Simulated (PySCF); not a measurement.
Screening by computed properties: pick the candidate that meets the target.

Species are written as SMILES; each is one conformer at its optimised geometry, gas phase, non-relativistic unless stated. Electronic properties by PySCF.

The conformers computed, where there is a choice (atom-mapped SMILES and torsion angles):
- `[CH3:1][CH2:2][n:3]1[n:4][cH:5][p:6][c:7]1[C:8]#[N:9]`: C1–C2–N3–N4 -99°
- `[O:1]=[CH:2][O:3][C@H:4]([SiH3:5])/[C:6]([F:7])=[CH:8]/[F:9]`: O1–C2–O3–C4 -2°, C2–O3–C4–Si5 17°, O3–C4–C6–F7 -165°
- `[CH3:1][CH2:2][CH2:3]/[C:4]([F:5])=[C:6](\[CH3:7])[F:8]`: C1–C2–C3–C4 180°, C2–C3–C4–F5 -80°
- `[CH3:1][CH2:2][n+:3]1[cH:4][o:5][cH:6][c:7]1[C:8]#[N:9]`: C1–C2–N3–C4 -99°

(1) Wanted: smallest rotational constant above 0.83 GHz (GFN2-xTB) and static isotropic polarisability above 60 au (B3LYP/def2-SVPD), at GFN2-xTB geometries. Which candidate meets both?
A. `Cc1cpc(C#N)pc1`
B. `O=CO[C@H]([SiH3])/C(F)=C/F`
C. `CC(=O)F`
D. `CC(=O)C#C[SiH2]C#N`
E. `CCN1N=CP=C1C#N`

(2) Wanted: HOMO energy above -7 eV (B3LYP/def2-SVPD) and HOMO–LUMO gap above 5.7 eV (B3LYP/def2-SVPD), at GFN2-xTB geometries. Which candidate meets both?
A. `CC(=O)C#C[SiH2]C#N`
B. `O=CO[C@H]([SiH3])/C(F)=C/F`
C. `CC(=O)F`
D. `CCC/C(F)=C(\C)F`
E. `Cc1cpc(C#N)pc1`
F. `CCn1ncpc1C#N`

(3) Wanted: lowest singlet excitation between 3.8 eV and 5.4 eV (TDDFT B3LYP/def2-SVPD) and lowest triplet excitation (Tamm–Dancoff) above 3.6 eV (TDA B3LYP/def2-SVPD), at GFN2-xTB geometries. Which candidate meets both?
A. `CC(=O)F`
B. `CC[N+]1=COC=C1C#N`
C. `O=CO[C@H]([SiH3])/C(F)=C/F`
D. `CC(=O)C#C[SiH2]C#N`
E. `CC1=CP=C(C#N)P=C1`

Answers

(1) E. Computed values:
```
                   species  smallest rotational constant  static isotropic polarisability
        CC(=O)C#C[SiH2]C#N                     0.583 GHz                          92.6 au
            Cc1cpc(C#N)pc1                     0.652 GHz                         126.8 au
O=CO[C@H]([SiH3])/C(F)=C/F                     0.781 GHz                          83.0 au
            CCN1N=CP=C1C#N                     0.886 GHz                         101.5 au
                   CC(=O)F                     5.353 GHz                          29.5 au
```

(2) D. Computed values:
```
                   species  HOMO energy  HOMO–LUMO gap
                   CC(=O)F     -8.94 eV        8.01 eV
        CC(=O)C#C[SiH2]C#N     -7.97 eV        5.32 eV
            Cc1cpc(C#N)pc1     -7.61 eV        4.74 eV
              CCn1ncpc1C#N     -7.34 eV        5.13 eV
O=CO[C@H]([SiH3])/C(F)=C/F     -7.22 eV        6.02 eV
           CCC/C(F)=C(\C)F     -6.68 eV        6.82 eV
```

(3) C. Computed values:
| species | lowest singlet excitation | lowest triplet excitation (Tamm–Dancoff) |
| --- | --- | --- |
| CC(=O)C#C[SiH2]C#N | 3.74 eV | 3.22 eV |
| CC1=CP=C(C#N)P=C1 | 3.86 eV | 2.86 eV |
| O=CO[C@H]([SiH3])/C(F)=C/F | 5.13 eV | 4.41 eV |
| CC[N+]1=COC=C1C#N | 5.58 eV | 4.06 eV |
| CC(=O)F | 6.05 eV | 5.46 eV |

Timing: 7 timed runs behind this (TDDFT B3LYP/def2-SVPD; inputs of 7 to 18 atoms) took 7.2 s to 2.1 min of wall time each (median 58 s), on one thread of various Arm Neoverse processors (where recorded). Some hosts were shared with other jobs, which can slow a run.
